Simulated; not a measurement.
The numbers below are computed, except where a source is named.
All-electron atom: Be I in 1s1.5 2s2 3s0.5 (fractional occupations, a model configuration). Level of theory: Dirac Kohn-Sham, LDA (Slater exchange, Perdew-Wang correlation), spin-unpolarised, spherical densities, finite nucleus; Fermi nuclear charge, rms radius 2.519 fm (a radial shooting solver on a logarithmic mesh with Libxc functionals).

X-ray form factor f0, the Fourier transform of the density (f0(0) = 4):

| sin(theta)/lambda (1/angstrom) | f0 (electrons) |
|---|---|
| 0.05 | 3.386 |
| 0.1 | 2.763 |
| 0.15 | 2.228 |
| 0.2 | 1.785 |
| 0.25 | 1.488 |
| 0.3 | 1.311 |
| 0.4 | 1.137 |
| 0.5 | 1.030 |
| 0.6 | 0.922 |
| 0.8 | 0.697 |
| 1 | 0.503 |
| 1.25 | 0.329 |
| 1.5 | 0.216 |
| 2 | 0.099 |

The run behind this took 0.05 s of wall time on one thread of Arm Neoverse V2. The host was shared with other jobs, which can slow a run.
